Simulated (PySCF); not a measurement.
## Dipole polarisabilities along group 14, charge +2

Calculated with PySCF 2.14 for the ground configurations, without spin-orbit coupling: coupled response for Hartree-Fock and DFT, finite fields for MP2 and CCSD(T), with C 1s2; Si [Ne]; Ge 3s2 3p6 3d10; Sn 4s2 4p6 4d10; Pb 5s2 5p6 5d10 frozen. Mean α in bohr³, C₆ of like pairs in atomic units.

```
                                                      species  α UHF  α PBE  α PBE0  α MP2  α CCSD(T)  C₆ UHF  C₆ PBE  C₆ PBE0
               C(2+) [He] 2s2 (aug-cc-pVDZ, non-relativistic)  4.551  4.269   4.322  4.252      3.795   7.168   6.547    6.662
              Si(2+) [Ne] 3s2 (aug-cc-pVDZ-DK, spin-free X2C)  12.41  11.50   11.74  11.92      11.68   43.67   38.60    39.90
     Ge(2+) [Ar] 3d10 4s2 (aug-cc-pVDZ-PP with ECP10MDF, ECP)  11.89  10.10   10.55  11.48      11.26   44.80   35.33    37.62
     Sn(2+) [Kr] 4d10 5s2 (aug-cc-pVDZ-PP with ECP28MDF, ECP)  17.59  14.34   15.08  17.00      16.67   87.92   65.73    70.60
Pb(2+) [Xe] 4f14 5d10 6s2 (aug-cc-pVDZ-PP with ECP60MDF, ECP)  15.25  12.71   13.22  14.91      14.73   82.63   64.11    67.74
```
